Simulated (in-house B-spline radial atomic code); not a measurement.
Orbital energies and mean radii along the 100-electron series, configuration [Rn] 5f14. The effective charge is n√(-2ε), a non-relativistic measure. Computed with a radial B-spline atomic code at the basis-set limit: non-relativistic Hartree-Fock, average of the configuration, point nuclei.

For ions that NIST doesn't list, the configuration is carried over from the isoelectronic series.

This level leaves out relativity, spin-orbit splitting included, which matters for heavy ions.

```csv
ion,Z,energy of 6s (Eh),mean radius of 6s (bohr),energy of 6p (Eh),mean radius of 6p (bohr),energy of 4d (Eh),mean radius of 4d (bohr),energy of 4f (Eh),mean radius of 4f (bohr),effective charge of 6s
Hs8+,108,-6.5067,1.2283,-5.4215,1.3133,-56.139,0.28499,-38.894,0.26395,21.644
Mt9+,109,-7.3323,1.1933,-6.1961,1.2705,-58.721,0.28131,-41.196,0.26008,22.977
Ds10+,110,-8.1922,1.1607,-7.0054,1.2311,-61.377,0.27771,-43.573,0.25633,24.287
Rg11+,111,-9.0858,1.1301,-7.8484,1.1947,-64.108,0.2742,-46.023,0.25269,25.577
Cn12+,112,?,?,?,?,?,?,?,?,?
Fl14+,114,?,?,?,?,?,?,?,?,?
Mc15+,115,-12.987,1.0249,-11.549,1.0723,-75.746,0.26099,-56.537,0.2391,30.579
Lv16+,116,-14.042,1.002,-12.554,1.0463,-78.831,0.25787,-59.34,0.23593,31.797
Ts17+,117,?,?,?,?,?,?,?,?,?
Og18+,118,-16.246,0.95975,-14.659,0.99851,-85.208,0.25185,-65.153,0.22984,34.201
```

Question: Fill in the row of Cn12+.

Answer: energy of 6s (Eh): -10.013; mean radius of 6s (bohr): 1.1014; energy of 6p (Eh): -8.7248; mean radius of 6p (bohr): 1.161; energy of 4d (Eh): -66.911; mean radius of 4d (bohr): 0.27078; energy of 4f (Eh): -48.545; mean radius of 4f (bohr): 0.24915; effective charge of 6s: 26.85.

Question: Fill in the row of Fl14+.

Answer: energy of 6s (Eh): -11.964; mean radius of 6s (bohr): 1.0489; energy of 6p (Eh): -10.576; mean radius of 6p (bohr): 1.1; energy of 4d (Eh): -72.73; mean radius of 4d (bohr): 0.26417; energy of 4f (Eh): -53.802; mean radius of 4f (bohr): 0.24236; effective charge of 6s: 29.349.

Question: Fill in the row of Ts17+.

Answer: energy of 6s (Eh): -15.129; mean radius of 6s (bohr): 0.98035; energy of 6p (Eh): -13.591; mean radius of 6p (bohr): 1.0217; energy of 4d (Eh): -81.985; mean radius of 4d (bohr): 0.25483; energy of 4f (Eh): -62.212; mean radius of 4f (bohr): 0.23285; effective charge of 6s: 33.004.

Question: How does the screening of 6s change?

Answer: Z less the effective charge goes from 86.36 at Z = 108 to 83.80 at Z = 118.

Time and hardware: 10 timed runs behind this needed 0.08 to 0.15 s of wall time each (median 0.14 s), on one thread (processor not recorded).
